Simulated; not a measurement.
C7H9N, SMILES `Cc1cccc(C)n1`, 17 atoms. The species carries charge 0 and has multiplicity 1. Hardware: A = 2 threads of an AMD EPYC 7R13 on a shared host; B = 2 threads of an AMD EPYC 7R13 on a shared host and a share of an NVIDIA H100 80 GB. Correlated methods freeze the cores. Open-shell runs search over several starts.

Q: Give the basis size and wall time and peak host memory of each of these runs. direct RPA on PBE orbitals/def2-TZVPP energy [B]; UKS B2PLYP (frozen core)/def2-TZVPP energy of the cation [B]; UKS ωB97X-V/def2-TZVPP energy of the cation [B]; UKS PBE-D4/def2-TZVPP energy of the cation [B]; RKS ωB97M-V/def2-QZVPP energy [B]; RHF-CCSD(T)/def2-SVP energy [B]; RHF-MP2/def2-QZVPP energy [B]; RKS PBE0-D4/def2-SVP energy [A]; UKS r2SCAN-D4/def2-TZVPP energy of the cation [B]; RKS PBE0-D4/def2-TZVP relaxation (5 steps) [B]; RKS PBE0-D4/def2-QZVPP energy [B]; UKS ωB97M-V/def2-TZVPP energy of the cation [B]. (Estimate.)

A: the program gave: Other jobs shared the machine, so times are rough.

```tsv
level	job	functions	wall time	peak host memory (GiB)
RKS PBE0-D4/def2-SVP	energy [A]	157	3.4 s	0.48
RHF-CCSD(T)/def2-SVP	energy [B]	157	6.5 s	0.78
UKS B2PLYP (frozen core)/def2-TZVPP	energy of the cation [B]	374	7 s	1.8
direct RPA on PBE orbitals/def2-TZVPP	energy [B]	374	8 s	1.8
RKS ωB97M-V/def2-QZVPP	energy [B]	726	9 s	1.4
RKS PBE0-D4/def2-QZVPP	energy [B]	726	9 s	1.2
RHF-MP2/def2-QZVPP	energy [B]	726	11 s	1.4
UKS PBE-D4/def2-TZVPP	energy of the cation [B]	374	15 s	0.96
RKS PBE0-D4/def2-TZVP	relaxation (5 steps) [B]	302	19 s	0.93
UKS ωB97M-V/def2-TZVPP	energy of the cation [B]	374	20 s	1.2
UKS r2SCAN-D4/def2-TZVPP	energy of the cation [B]	374	22 s	1.1
UKS ωB97X-V/def2-TZVPP	energy of the cation [B]	374	25 s	1.2
```
